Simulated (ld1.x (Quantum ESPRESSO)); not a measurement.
**LDA (PZ) TM dataset for plutonium (Pu), scalar-relativistic all-electron reference.**

ld1.x (Quantum ESPRESSO) 7.5 was run on this input:

```
&input
   title='Pu', zed=94., rel=1, dft='PZ', iswitch=3,
   config='[Rn] 5f6 6d0 7s2 7p0',
   nld=4, rlderiv=2.60, eminld=-10.0, emaxld=5.0, deld=0.04
 /
 &inputp
   pseudotype=2, tm=.true., lloc=-1, rcloc=2.25,
   nlcc=.false.,
   file_pseudopw='Pu.UPF', file_wfcaegen='ae.wfc', file_wfcncgen='nc.wfc', file_beta='beta', file_chi='chi'
 /
4
6S  1  0   2.00   0.00  1.65  1.65  0.0
6P  2  1   6.00   0.00  2.40  2.40  0.0
5D  3  2  10.00   0.00  1.40  1.40  0.0
5F  4  3   6.00   0.00  1.35  1.35  0.0
 &test
   configts(1)='5d10 5f6 6s2 6p6 6d0 7s2 7p0'
 /
```

Command:

```bash
ld1.x < Pu.in > Pu.out
```

Resulting log (shortened: banner, matrices, multipoles, cross overlaps and the repeated all-electron block are left out):

```
Program LD1 v.7.5
     --------------------------- All-electron run ----------------------------

     Pu
     scalar relativistic calculation

     atomic number is 94.00
     dft =PZ   lsd =0 sic =0 latt =0  beta=0.20 tr2=1.0E-14
     Exchange-correlation= PZ
                           (   1   1   0   0   0   0   0)
     mesh =1293 r(mesh) = 100.15362 a.u. xmin = -7.00 dx = 0.01250
     1 Ry =  13.60569312 eV, c = 137.03599908

     n l     nl                  e(Ry)          e(Ha)          e(eV)
     1 0     1S 1( 2.00)     -8990.3651     -4495.1826   -122320.1489
     2 0     2S 1( 2.00)     -1694.8503      -847.4251    -23059.6128
     2 1     2P 1( 6.00)     -1396.4744      -698.2372    -19000.0019
     3 0     3S 1( 2.00)      -430.7724      -215.3862     -5860.9567
     3 1     3P 1( 6.00)      -348.4529      -174.2264     -4740.9432
     4 0     4S 1( 2.00)      -110.9966       -55.4983     -1510.1850
     4 1     4P 1( 6.00)       -84.1463       -42.0732     -1144.8692
     3 2     3D 1(10.00)      -279.6276      -139.8138     -3804.5277
     5 0     5S 1( 2.00)       -24.8072       -12.4036      -337.5192
     5 1     5P 1( 6.00)       -16.3889        -8.1944      -222.9818
     4 2     4D 1(10.00)       -58.0364       -29.0182      -789.6258
     6 0     6S 1( 2.00)        -3.6199        -1.8100       -49.2515
     5 2     5D 1(10.00)        -7.7915        -3.8957      -106.0082
     4 3     4F 1(14.00)       -30.6369       -15.3184      -416.8360
     6 1     6P 1( 6.00)        -1.6564        -0.8282       -22.5365
     5 3     5F 1( 6.00)        -0.1562        -0.0781        -2.1246
     6 2     6D 1( 0.00)        -0.1095        -0.0547        -1.4895
     7 0     7S 1( 2.00)        -0.2971        -0.1486        -4.0427
     7 1     7P 1( 0.00)        -0.0755        -0.0378        -1.0275

     final scf error:  1.3E-15 reached in  39 iterations

     Etot =  -59112.913986 Ry,  -29556.456993 Ha, -804272.167294 eV

     Ekin =   70269.775902 Ry,   35134.887951 Ha,  956069.006748 eV
     Encl = -150376.887455 Ry,  -75188.443727 Ha,-2045981.783503 eV
     Eh   =   21947.045139 Ry,   10973.522569 Ha,  298604.761113 eV
     Exc  =    -952.847572 Ry,    -476.423786 Ha,  -12964.151652 eV

     normalization and overlap integrals

     s(1S/1S) =  1.000000  <r> =   0.0132  <r2> =    0.0002  r(max) =   0.0078
     s(2S/2S) =  1.000000  <r> =   0.0554  <r2> =    0.0037  r(max) =   0.0465
     s(2P/2P) =  1.000000  <r> =   0.0520  <r2> =    0.0033  r(max) =   0.0400
     s(3S/3S) =  1.000000  <r> =   0.1431  <r2> =    0.0235  r(max) =   0.1329
     s(3P/3P) =  1.000000  <r> =   0.1480  <r2> =    0.0254  r(max) =   0.1362
     s(4S/4S) =  1.000000  <r> =   0.3093  <r2> =    0.1079  r(max) =   0.2957
     s(4P/4P) =  1.000000  <r> =   0.3343  <r2> =    0.1268  r(max) =   0.3148
     s(3D/3D) =  1.000000  <r> =   0.1347  <r2> =    0.0212  r(max) =   0.1115
     s(5S/5S) =  1.000000  <r> =   0.6385  <r2> =    0.4557  r(max) =   0.6106
     s(5P/5P) =  1.000000  <r> =   0.7207  <r2> =    0.5830  r(max) =   0.6748
     s(4D/4D) =  1.000000  <r> =   0.3464  <r2> =    0.1380  r(max) =   0.3188
     s(6S/6S) =  1.000000  <r> =   1.4145  <r2> =    2.2376  r(max) =   1.2927
     s(5D/5D) =  1.000000  <r> =   0.8434  <r2> =    0.8081  r(max) =   0.7647
     s(4F/4F) =  1.000000  <r> =   0.3405  <r2> =    0.1354  r(max) =   0.2744
     s(6P/6P) =  1.000000  <r> =   1.7790  <r2> =    3.5760  r(max) =   1.5593
     s(5F/5F) =  1.000000  <r> =   1.4429  <r2> =    2.7307  r(max) =   0.9942
     s(6D/6D) =  1.000000  <r> =   3.6167  <r2> =   16.1499  r(max) =   2.4762
     s(7S/7S) =  1.000000  <r> =   4.0758  <r2> =   18.8444  r(max) =   3.4271
     s(7P/7P) =  1.000000  <r> =   6.2244  <r2> =   44.5679  r(max) =   5.1126

     ------------------------ End of All-electron run ------------------------

     --------------------- Generating NC pseudopotential ---------------------

      Generating local potential from pseudized AE potential:
      Matching radius rcloc =   2.2500

      Local pseudo, rcloc= 2.241 Estimated cut-off energy=     5.02 Ry

      Wfc   6S  rcut= 1.660  Using Troullier-Martins method

      Wfc   6P  rcut= 2.415  Using Troullier-Martins method

      Wfc   5D  rcut= 1.393  Using Troullier-Martins method

      Wfc   5F  rcut= 1.359  Using Troullier-Martins method

     ------------------- End of pseudopotential generation -------------------

     Computing logarithmic derivative in   2.58694

       Warning: n=3, l=2 expected 0 nodes, found 1
       Setting wfc to zero for this iteration
       (This warning will only be printed once per wavefunction)

     Computing logarithmic derivative in   2.58694
     Computing the partial wave expansion
     R is outside the sphere for l=    0 j= 0.00
     R is outside the sphere for l=    1 j= 0.00
     R is outside the sphere for l=    2 j= 0.00
     R is outside the sphere for l=    3 j= 0.00

     ---------------------- Testing the pseudopotential ----------------------

     Pu
     scalar relativistic calculation

     atomic number is 94.00   valence charge is 26.00
     dft =PZ   lsd =0 sic =0 latt =0  beta=0.20 tr2=1.0E-14
     mesh =1293 r(mesh) = 100.15362 xmin = -7.00 dx = 0.01250

     n l     nl             e AE (Ry)        e PS (Ry)    De AE-PS (Ry)
     3 2     5D   1(10.00)       -7.79146       -7.79147        0.00001
     4 3     5F   1( 6.00)       -0.15615       -0.15611       -0.00004
     1 0     6S   1( 2.00)       -3.61991       -3.61993        0.00002
     2 1     6P   1( 6.00)       -1.65640       -1.65640        0.00000
     4 2     6D   1( 0.00)       -0.10948       -0.04730       -0.06218  !
     2 0     7S   1( 2.00)       -0.29713       -0.28462       -0.01251  !
     3 1     7P   1( 0.00)       -0.07552       -0.07647        0.00095

     eps = 7.2E-15  iter = 16

     Etot =  -59112.913986 Ry,  -29556.456993 Ha, -804272.167294 eV
     Etotps =  -527.142794 Ry,    -263.571397 Ha,   -7172.143081 eV

     Ekin =     244.309918 Ry,     122.154959 Ha,    3324.005777 eV
     Encl =    -996.248952 Ry,    -498.124476 Ha,  -13554.657520 eV
     Ehrt =     442.651728 Ry,     221.325864 Ha,    6022.583571 eV
     Ecxc =     -38.505185 Ry,     -19.252593 Ha,    -523.889731 eV
     Epseu=    -179.350303 Ry,     -89.675151 Ha,   -2440.185178 eV

     ---------------------- End of pseudopotential test ----------------------
```

Generation and configuration tests took about 7 s on one core of a shared server CPU.

Transferability test of the new file with ld1.x, input:

```
&input
   title='Pu', zed=94., rel=1, dft='PZ', iswitch=2,
   config='[Rn] 5f6 6d0 7s2 7p0'
 /
 &test
   file_pseudo='Pu.UPF', nconf=10,
   configts(1)='5d10 5f6 6s2 6p6 6d0 7s2 7p0',
   configts(2)='5d10 5f6 6s2 6p6 6d0 7s1 7p0',
   configts(3)='5d10 5f6 6s2 6p6 6d0 7s0 7p0',
   configts(4)='5d10 5f5 6s2 6p6 6d0 7s0 7p0',
   configts(5)='5d10 5f6 6s2 6p5 6d0 7s2 7p0',
   configts(6)='5d10 5f6 6s2 6p6 6d0 7s1 7p1',
   configts(7)='5d10 5f6 6s2 6p6 6d0.5 7s1.5 7p0',
   configts(8)='5d10 5f4 6s2 6p6 6d0 7s0 7p0',
   configts(9)='5d10 5f6 6s2 6p6 6d0 7s2 7p0', lsdts(9)=1,
   configts(10)='5d10 5f6 6s2 6p6 6d0 7s1 7p0', lsdts(10)=1
 /
```

```bash
ld1.x < Pu.test.in > Pu.test.out
```

Pseudopotential blocks of its output, shortened (energy terms left out; the distinct warnings before each block abridged to one line each):

```
     Warning: n=3, l=2 expected 0 nodes, found 1
     ---------------------- Testing the pseudopotential ----------------------

     n l     nl             e AE (Ry)        e PS (Ry)    De AE-PS (Ry)
     3 2     5D   1(10.00)       -7.79146       -7.79147        0.00001
     4 3     5F   1( 6.00)       -0.15615       -0.15611       -0.00004
     1 0     6S   1( 2.00)       -3.61991       -3.61993        0.00002
     2 1     6P   1( 6.00)       -1.65640       -1.65640        0.00000
     4 2     6D   1( 0.00)       -0.10948       -0.04730       -0.06218  !
     2 0     7S   1( 2.00)       -0.29713       -0.28462       -0.01251  !
     3 1     7P   1( 0.00)       -0.07552       -0.07647        0.00095

     eps = 8.6E-15  iter = 16

     Etot =  -59112.913986 Ry,  -29556.456993 Ha, -804272.167294 eV
     Etotps =  -527.142794 Ry,    -263.571397 Ha,   -7172.143081 eV

     ---------------------- End of pseudopotential test ----------------------

          ---------------------- Testing the pseudopotential ----------------------

     n l     nl             e AE (Ry)        e PS (Ry)    De AE-PS (Ry)
     3 2     5D   1(10.00)       -8.24663       -8.23645       -0.01019  !
     4 3     5F   1( 6.00)       -0.61279       -0.60357       -0.00922  !
     1 0     6S   1( 2.00)       -4.08143       -4.07220       -0.00923  !
     2 1     6P   1( 6.00)       -2.11786       -2.10888       -0.00898  !
     4 2     6D   1( 0.00)       -0.51966       -0.42199       -0.09768  !
     2 0     7S   1( 1.00)       -0.67808       -0.65707       -0.02101  !
     3 1     7P   1( 0.00)       -0.38256       -0.38203       -0.00053

     eps = 6.0E-15  iter = 15

     Etot =  -59112.430657 Ry,  -29556.215329 Ha, -804265.591274 eV
     Etotps =  -526.675633 Ry,    -263.337816 Ha,   -7165.787035 eV
     dEtot_ae =       0.483329 Ry
     dEtot_ps =       0.467161 Ry,   Delta E=       0.016168 Ry

     ---------------------- End of pseudopotential test ----------------------

          ---------------------- Testing the pseudopotential ----------------------

     n l     nl             e AE (Ry)        e PS (Ry)    De AE-PS (Ry)
     3 2     5D   1(10.00)       -8.76988       -8.74604       -0.02384  !
     4 3     5F   1( 6.00)       -1.13549       -1.11455       -0.02094  !
     1 0     6S   1( 2.00)       -4.61118       -4.59035       -0.02082  !
     2 1     6P   1( 6.00)       -2.64427       -2.62451       -0.01976  !
     4 2     6D   1( 0.00)       -0.98139       -0.84576       -0.13563  !
     2 0     7S   1( 0.00)       -1.08289       -1.05000       -0.03289  !
     3 1     7P   1( 0.00)       -0.70719       -0.70335       -0.00384

     eps = 1.9E-16  iter = 10

     Etot =  -59111.549926 Ry,  -29555.774963 Ha, -804253.608311 eV
     Etotps =  -525.820646 Ry,    -262.910323 Ha,   -7154.154343 eV
     dEtot_ae =       1.364060 Ry
     dEtot_ps =       1.322148 Ry,   Delta E=       0.041912 Ry

     ---------------------- End of pseudopotential test ----------------------

          ---------------------- Testing the pseudopotential ----------------------

     n l     nl             e AE (Ry)        e PS (Ry)    De AE-PS (Ry)
     3 2     5D   1(10.00)       -9.82530       -9.80026       -0.02504  !
     4 3     5F   1( 5.00)       -2.10110       -2.07520       -0.02590  !
     1 0     6S   1( 2.00)       -5.56440       -5.53840       -0.02600  !
     2 1     6P   1( 6.00)       -3.52526       -3.50406       -0.02120  !
     4 2     6D   1( 0.00)       -1.68916       -1.49088       -0.19828  !
     2 0     7S   1( 0.00)       -1.66861       -1.61966       -0.04895  !
     3 1     7P   1( 0.00)       -1.18990       -1.19102        0.00112

     eps = 2.0E-15  iter = 12

     Etot =  -59109.940120 Ry,  -29554.970060 Ha, -804231.705797 eV
     Etotps =  -524.237078 Ry,    -262.118539 Ha,   -7132.608804 eV
     dEtot_ae =       2.973865 Ry
     dEtot_ps =       2.905716 Ry,   Delta E=       0.068149 Ry

     ---------------------- End of pseudopotential test ----------------------

          ---------------------- Testing the pseudopotential ----------------------

     n l     nl             e AE (Ry)        e PS (Ry)    De AE-PS (Ry)
     3 2     5D   1(10.00)       -8.52641       -8.52888        0.00248
     4 3     5F   1( 6.00)       -0.86961       -0.87297        0.00337
     1 0     6S   1( 2.00)       -4.34712       -4.35065        0.00353
     2 1     6P   1( 5.00)       -2.35049       -2.35286        0.00237
     4 2     6D   1( 0.00)       -0.65588       -0.53461       -0.12126  !
     2 0     7S   1( 2.00)       -0.76946       -0.74817       -0.02129  !
     3 1     7P   1( 0.00)       -0.43649       -0.43998        0.00348

     eps = 3.3E-15  iter = 15

     Etot =  -59110.923867 Ry,  -29555.461933 Ha, -804245.090346 eV
     Etotps =  -525.148355 Ry,    -262.574177 Ha,   -7145.007361 eV
     dEtot_ae =       1.990119 Ry
     dEtot_ps =       1.994439 Ry,   Delta E=      -0.004320 Ry

     ---------------------- End of pseudopotential test ----------------------

          ---------------------- Testing the pseudopotential ----------------------

     n l     nl             e AE (Ry)        e PS (Ry)    De AE-PS (Ry)
     3 2     5D   1(10.00)       -7.90207       -7.89076       -0.01131  !
     4 3     5F   1( 6.00)       -0.26765       -0.25767       -0.00998  !
     1 0     6S   1( 2.00)       -3.73484       -3.72493       -0.00992  !
     2 1     6P   1( 6.00)       -1.77086       -1.76148       -0.00938  !
     4 2     6D   1( 0.00)       -0.19480       -0.11453       -0.08026  !
     2 0     7S   1( 1.00)       -0.36896       -0.35017       -0.01880  !
     3 1     7P   1( 1.00)       -0.12883       -0.12632       -0.00251

     eps = 4.2E-15  iter = 24

     Etot =  -59112.684153 Ry,  -29556.342077 Ha, -804269.040266 eV
     Etotps =  -526.927435 Ry,    -263.463718 Ha,   -7169.212981 eV
     dEtot_ae =       0.229832 Ry
     dEtot_ps =       0.215358 Ry,   Delta E=       0.014474 Ry

     ---------------------- End of pseudopotential test ----------------------

          ---------------------- Testing the pseudopotential ----------------------

     n l     nl             e AE (Ry)        e PS (Ry)    De AE-PS (Ry)
     3 2     5D   1(10.00)       -7.77249       -7.80228        0.02979  !
     4 3     5F   1( 6.00)       -0.13643       -0.16625        0.02983  !
     1 0     6S   1( 2.00)       -3.59812       -3.62958        0.03145  !
     2 1     6P   1( 6.00)       -1.63589       -1.66626        0.03037  !
     4 2     6D   1( 0.50)       -0.09957       -0.05697       -0.04260  !
     2 0     7S   1( 1.50)       -0.29013       -0.29354        0.00341
     3 1     7P   1( 0.00)       -0.07469       -0.08638        0.01169  !

     eps = 9.3E-15  iter = 18

     Etot =  -59112.819455 Ry,  -29556.409727 Ha, -804270.881136 eV
     Etotps =  -527.024349 Ry,    -263.512175 Ha,   -7170.531564 eV
     dEtot_ae =       0.094531 Ry
     dEtot_ps =       0.118444 Ry,   Delta E=      -0.023913 Ry

     ---------------------- End of pseudopotential test ----------------------

          ---------------------- Testing the pseudopotential ----------------------

     n l     nl             e AE (Ry)        e PS (Ry)    De AE-PS (Ry)
     3 2     5D   1(10.00)      -11.01451      -10.98337       -0.03114  !
     4 3     5F   1( 4.00)       -3.18639       -3.15116       -0.03522  !
     1 0     6S   1( 2.00)       -6.61410       -6.57979       -0.03431  !
     2 1     6P   1( 6.00)       -4.48976       -4.46760       -0.02216  !
     4 2     6D   1( 0.00)       -2.48354       -2.21577       -0.26777  !
     2 0     7S   1( 0.00)       -2.31990       -2.24949       -0.07041  !
     3 1     7P   1( 0.00)       -1.74408       -1.75741        0.01333  !

     eps = 5.2E-15  iter = 11

     Etot =  -59107.301710 Ry,  -29553.650855 Ha, -804195.808390 eV
     Etotps =  -521.632139 Ry,    -260.816069 Ha,   -7097.166801 eV
     dEtot_ae =       5.612276 Ry
     dEtot_ps =       5.510655 Ry,   Delta E=       0.101621 Ry

     ---------------------- End of pseudopotential test ----------------------

          ---------------------- Testing the pseudopotential ----------------------

     n l     nl             e AE (Ry)        e PS (Ry)    De AE-PS (Ry)
     3 2     5D   1( 5.00)       -7.84452       -7.86702        0.02250  !
     4 3     5F   1( 6.00)       -0.21864       -0.22723        0.00859  !
     1 0     6S   1( 1.00)       -3.68743       -3.69437        0.00694  !
     2 1     6P   1( 3.00)       -1.70952       -1.71393        0.00441
     4 2     6D   1( 0.00)       -0.12769       -0.05711       -0.07058  !
     2 0     7S   1( 1.00)       -0.30747       -0.29400       -0.01347  !
     3 1     7P   1( 0.00)       -0.07891       -0.08022        0.00131
     3 2     5D   2( 5.00)       -7.63899       -7.57708       -0.06191  !
     4 3     5F   2( 0.00)       -0.02179       -0.00654       -0.01525  !
     1 0     6S   2( 1.00)       -3.47875       -3.45294       -0.02581  !
     2 1     6P   2( 3.00)       -1.54968       -1.53222       -0.01746  !
     4 2     6D   2( 0.00)       -0.07851       -0.03059       -0.04792  !
     2 0     7S   2( 1.00)       -0.27839       -0.26624       -0.01215  !
     3 1     7P   2( 0.00)       -0.07026       -0.07017       -0.00010

     eps = 8.2E-15  iter = 13

     Etot =  -59113.211673 Ry,  -29556.605837 Ha, -804276.217543 eV
     Etotps =  -527.499576 Ry,    -263.749788 Ha,   -7176.997359 eV
     dEtot_ae =      -0.297688 Ry
     dEtot_ps =      -0.356783 Ry,   Delta E=       0.059095 Ry

     ---------------------- End of pseudopotential test ----------------------

          ---------------------- Testing the pseudopotential ----------------------

     n l     nl             e AE (Ry)        e PS (Ry)    De AE-PS (Ry)
     3 2     5D   1( 5.00)       -8.30466       -8.31735        0.01270  !
     4 3     5F   1( 6.00)       -0.67969       -0.67904       -0.00066
     1 0     6S   1( 1.00)       -4.15108       -4.14860       -0.00248
     2 1     6P   1( 3.00)       -2.17352       -2.16876       -0.00476
     4 2     6D   1( 0.00)       -0.55263       -0.44853       -0.10410  !
     2 0     7S   1( 1.00)       -0.70550       -0.68327       -0.02223  !
     3 1     7P   1( 0.00)       -0.39964       -0.39980        0.00016
     3 2     5D   2( 5.00)       -8.09623       -8.02423       -0.07200  !
     4 3     5F   2( 0.00)       -0.47150       -0.43202       -0.03948  !
     1 0     6S   2( 1.00)       -3.93773       -3.90278       -0.03496  !
     2 1     6P   2( 3.00)       -2.00343       -1.97710       -0.02633  !
     4 2     6D   2( 0.00)       -0.45030       -0.36098       -0.08932  !
     2 0     7S   2( 0.00)       -0.61742       -0.59605       -0.02137  !
     3 1     7P   2( 0.00)       -0.33878       -0.33562       -0.00316

     eps = 2.9E-15  iter = 20

     Etot =  -59112.762697 Ry,  -29556.381348 Ha, -804270.108904 eV
     Etotps =  -527.066714 Ry,    -263.533357 Ha,   -7171.107965 eV
     dEtot_ae =       0.151289 Ry
     dEtot_ps =       0.076080 Ry,   Delta E=       0.075209 Ry

     ---------------------- End of pseudopotential test ----------------------
```
